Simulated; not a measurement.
Rh2(CO)8 bridged (Rh2C8O8), 18 atoms. Hardware: 2 threads of AMD EPYC 7R13 on a shared host and a share (18 GiB) of an NVIDIA H100 80GB HBM3.

In the def2 sets Rh takes a core potential; there is no spin–orbit coupling. Correlated methods freeze 16 core orbitals; core or outer-core shells of Rh are correlated, in sets that lack core-valence functions. Single mean-field runs in def2-TZVP are fitted with def2-universal-jkfit.

How many basis functions does each of these runs have, and roughly what does it cost? PBE-D4/def2-SVP, charge 0 singlet, energy, from earlier orbitals; PBE-D4/def2-TZVP, charge 0 singlet, energy and forces, from earlier orbitals; BLYP-D4/def2-TZVP, charge 0 singlet, energy, from earlier orbitals; PBE0-D4/def2-TZVP, charge 0 singlet, energy, from earlier orbitals; CCSD(T)/def2-SVP, charge 0 singlet, energy, from earlier orbitals; r2SCAN-D4/def2-TZVP, charge 0 singlet, energy, from earlier orbitals; PBE-D4/def2-SVP, charge 0 singlet, energy with a search over starts; PBE0-D4/def2-SVP, charge 0 singlet, energy, from earlier orbitals; PBE-D4/def2-SVP, charge 0 singlet, relaxation, 8 steps; MP2/def2-TZVP, charge 0 singlet, energy, from earlier orbitals.

Other jobs shared the machine, so times can vary by a factor of up to 3.

```tsv
run	functions	fitting or Cholesky vectors	wall time	peak host memory (GiB)
PBE0-D4/def2-SVP, charge 0 singlet, energy, from earlier orbitals	286	3110	13 s	0.94
PBE-D4/def2-SVP, charge 0 singlet, energy, from earlier orbitals	286	3032	13 s	0.92
r2SCAN-D4/def2-TZVP, charge 0 singlet, energy, from earlier orbitals	576	1726	15 s	1
PBE-D4/def2-TZVP, charge 0 singlet, energy and forces, from earlier orbitals	576	1726	16 s	0.98
BLYP-D4/def2-TZVP, charge 0 singlet, energy, from earlier orbitals	576	1726	17 s	0.97
MP2/def2-TZVP, charge 0 singlet, energy, from earlier orbitals	576	4012	19 s	1.1
PBE0-D4/def2-TZVP, charge 0 singlet, energy, from earlier orbitals	576	1726	19 s	0.99
PBE-D4/def2-SVP, charge 0 singlet, energy with a search over starts	286	3032	22 s	0.92
CCSD(T)/def2-SVP, charge 0 singlet, energy, from earlier orbitals	286	2856	43 s	2.6
PBE-D4/def2-SVP, charge 0 singlet, relaxation, 8 steps	286	3032	45 s	0.93
```
